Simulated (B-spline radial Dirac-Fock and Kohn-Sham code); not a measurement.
# Relativistic shifts of the levels of Rn⁶⁹⁺

System: the Rn⁶⁹⁺ ion, [Ne] 3s2 3p5.

Both columns are ΔSCF binding energies of the configuration average from a radial B-spline solver: non-relativistic Hartree-Fock with a point nucleus, and Dirac-Fock with a finite nucleus and the Coulomb interaction alone, averaged over the two j levels with weights 2j+1.

```csv
shell,Hartree-Fock (eV),Dirac-Fock (eV),shift (eV),shift (%)
1s,93578.2,104906.9,+11328.71,+12.11
2s,20609.7,23841.7,+3231.93,+15.68
3s,8431.4,9424.0,+992.60,+11.77
3p,8229.3,8670.4,+441.06,+5.36
```

Relativity binds 1s, 2s, 3s, 3p more strongly, among those listed most of all 2s in relative terms.

Values without a named source are computed, but for edge energies of neutral atoms, which are taken from tables.
